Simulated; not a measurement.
Reactions of ClFH₄OSi₂ (`O[SiH](F)[SiH2]Cl`).

Gas-phase electronic energies from the program, PBE0-D4/def2-TZVP geometries. CBS: MP2 limit from def2 TZ/QZ plus the TZ coupled-cluster correction, frozen cores. This one scheme is used for every species, atoms too. DFT in def2-TZVPP. No spin–orbit coupling; open shells (•) take unrestricted orbitals. Spin–orbit coupling would lower the free atoms: a little for Cl, F, O, Si. Bonds to Se are less sure, by a few kJ/mol each and by 10 to 20 or more in all where they break to atoms, as the def2 sets lack core-valence functions. Scalar relativity is left out up to krypton. Each species was taken in one conformer, which may not be the lowest. Close contacts that the SMILES don't draw, and that count in the energies: Cl···Al 2.53 Å in `[AlH2][SiH2][SiH2]Cl`.

| reaction | ωB97M-V (eV) | CCSD(T)/CBS(def2) (eV) |
| --- | --- | --- |
| `O[SiH](F)[SiH2]Cl` → Cl• + F• + 4 H• + O• + 2 Si• | 32.49 | 32.61 |
| `O[SiH](F)[SiH2]Cl` + H₂ → `O[SiH](F)[SiH3]` + HCl | 0.75 | 0.74 |
| `O[SiH](F)[SiH2]Cl` → `O[SiH2]F` + `[SiH]Cl` | 1.79 | 1.88 |
| `O[SiH](F)[SiH2]Cl` + `[AlH2][SiH3]` → `[AlH2][SiH2][SiH2]Cl` + `O[SiH2]F` | -0.51 | -0.49 |
| `O[SiH](F)[SiH2]Cl` + H–F → `O[SiH](F)[SiH2]F` + HCl | -0.26 | -0.23 |
| `O[SiH](F)[SiH2]Cl` + `B[SeH]` → `B[Se][SiH2]Cl` + `O[SiH2]F` | -0.73 | -0.75 |
| `O[SiH](F)[SiH2]Cl` + H₂O → `O[SiH2][SiH](O)F` + HCl | 0.13 | 0.15 |
| `O[SiH](F)[SiH2]Cl` → `O[SiH]` + `F[SiH2]Cl` | 1.83 | 1.93 |
| `O[SiH](F)[SiH2]Cl` + `C[SiH](N)Cl` → `C[SiH](Cl)N[SiH2]Cl` + `O[SiH2]F` | -0.88 | -0.88 |
| `O[SiH](F)[SiH2]Cl` + `O[SiH](Cl)Cl` → `Cl[SiH2]O[SiH](Cl)Cl` + `O[SiH2]F` | -1.35 | -1.35 |

Largest T1 diagnostic: 0.016, for `O[SiH]`.

Wall times of runs on species here (2 to 13 atoms): PBE0-D4/def2-TZVPP single point (20 runs), 0.05 to 8.5 s each on 2 to 4 threads, plus one NVIDIA H100 GPU for 2 of the runs; PBE0-D4/def2-TZVP vibrational analysis (16 runs), 0.15 s to 5 min each on 2 to 4 threads, plus one NVIDIA H100 GPU for one of the runs. They ran on various AMD EPYC and Arm Neoverse processors (where recorded). Some hosts and some GPUs were shared, and the program was a development build.
